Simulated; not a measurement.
Final energies of CuN in kcal/mol relative to the state "triplet", each level at its own relaxed geometry (unnamed code in def2-TZVP; open shells unrestricted; singlets unrestricted at PBE, unrestricted at r2SCAN, unrestricted at B3LYP (VWN5), unrestricted at PBE0). An optimiser finds the nearest stationary point, so a lower structure may exist.

A dagger marks a broken-symmetry M_S = 0 solution, which mixes the singlet with higher spin states; where it is the zero, the whole column rests on it.

The multiplicity alone is fixed; the levels may sit in different spatial states of the open shells. CCSD(T) was run as well and is left out as doubtful (T1 = 0.099).

The structure taken as zero, at PBE0/def2-TZVP:

```xyz
2

Cu    -0.0029    -0.0060    -0.9051
N      0.0029     0.0060     0.9051
```
Charge 0, spin multiplicity 3.

| state | ends at PBE0 as | PBE | r2SCAN | B3LYP (VWN5) | PBE0 |
|---|---|---|---|---|---|
| quintet | bonds of the start (C∞v) | 40.2 | 33.3 | 39.0 | ? |
| singlet | bonds of the start (C∞v) | 10.1† | 10.2† | 11.6† | 12.4† |
| triplet | bonds of the start (C∞v) | 0.0 | 0.0 | 0.0 | 0.0 |

Problem. Estimate the withheld PBE0 energies.

Solution. 
- quintet, PBE0: 37.0

singlet at PBE0: With <S²> = 1.01, this M_S = 0 solution mixes singlet and triplet and is not a pure singlet.
